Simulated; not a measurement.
The numbers below are computed, except where a source is named.
Kinetic energies: the exact non-interacting value of the Kohn-Sham orbitals and orbital-free approximations, as 100 (|E| - |E exact|)/|E exact|, negative where the magnitude is too small. Species: As [Ar] 3d10 4s2 4p3; Ne [Ne]; Tc+ [Kr] 4d5 5s1. Level of theory: non-relativistic Kohn-Sham, exchange-only B88, spin-polarised, spherical densities, point nucleus (a radial shooting solver on a logarithmic mesh with Libxc functionals). Every spin shell is full or empty, so the densities are truly spherical. Functionals are evaluated on that one density, not self-consistently.

functional            As       Ne      Tc+
exact (hartree)  2234.37  128.590  4204.63
Thomas-Fermi       -6.09    -8.58    -5.53
von Weizsacker    -52.25   -29.77   -56.29
TF + vW           +41.66   +61.65   +38.17
TF + vW/9          -0.78    -0.78    -0.67
TF + vW/5          +3.46    +5.46    +3.21
Perdew 92          -0.77    -0.77    -0.66
Thakkar            -0.51    -0.24    -0.51
Pearson            -1.16    -2.56    -0.96
Ernzerhof          -0.42    +0.11    -0.37

Run times: 3 timed runs behind this needed 0.16 to 0.29 s of wall time each, on one thread (processor not recorded).
